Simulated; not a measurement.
The numbers below are computed, except where a source is named.
Minus the highest occupied eigenvalue as an estimate of the ionisation energy, Rf to Rf13+. The LB94 potential has the -1/r tail that LDA and GGA lack but no energy functional. Code: a radial shooting solver on a logarithmic mesh with Libxc functionals. Model: non-relativistic Kohn-Sham, LB94 model potential, spin-polarised, spherical densities, point nucleus; open shells are filled with parallel spins first (spin-orbit coupling, left out, can overturn this in heavy ions); relativity is left out, which matters for an element this heavy.

| species | configuration | HOMO | -e(HOMO) (eV) | <r> (bohr) | IE, NIST (eV) | kind |
|---|---|---|---|---|---|---|
| Rf | [Rn] 5f14 6d2 7s2 | 7s down | 6.603 | 3.92 | 6.02 | theory |
| Rf+ | [Rn] 5f14 6d1 7s2 | 7s down | 13.597 | 3.48 | 14.35 | theory |
| Rf2+ | [Rn] 5f14 7s2 | 7s | 21.503 | 3.20 | 23.84 | theory |
| Rf3+ | [Rn] 5f14 7s1 | 7s up | 28.824 | 3.06 | 31.87 | theory |
| Rf4+ | [Rn] 5f14 | 6p | 74.935 | 1.52 | 64 | theory |
| Rf5+ | [Rn] 5f13 | 6p down | 90.945 | 1.47 | 77 | theory |
| Rf6+ | [Rn] 5f12 | 6p down | 107.63 | 1.43 | 102 | theory |
| Rf7+ | [Rn] 5f11 | 6p down | 124.94 | 1.40 | 119 | theory |
| Rf8+ | [Rn] 5f10 | 6p down | 142.83 | 1.36 | 146 | theory |
| Rf9+ | [Rn] 5f9 | 6p down | 161.27 | 1.33 | 169 | theory |
| Rf10+ | [Rn] 5f8 | 6p down | 180.22 | 1.31 | 193 | theory |
| Rf11+ | [Rn] 5f7 | 6p down | 199.65 | 1.28 | 225 | theory |
| Rf12+ | [Rn] 5f6 | 6p down | 220.20 | 1.25 | 244 | theory |
| Rf13+ | [Rn] 5f5 | 6p down | 241.24 | 1.23 | 275 | theory |

Reference values: NIST Atomic Spectra Database (exp. = measured, semi-emp. = semi-empirical, theory = theoretical value adopted there). Relativity is left out here, which matters for elements this heavy. Open shells are spherical and high-spin; term and fine-structure splittings are not resolved.

Run times: 14 timed runs behind this took 0.32 to 5.5 s of wall time each (median 0.35 s), on one thread (processor not recorded).
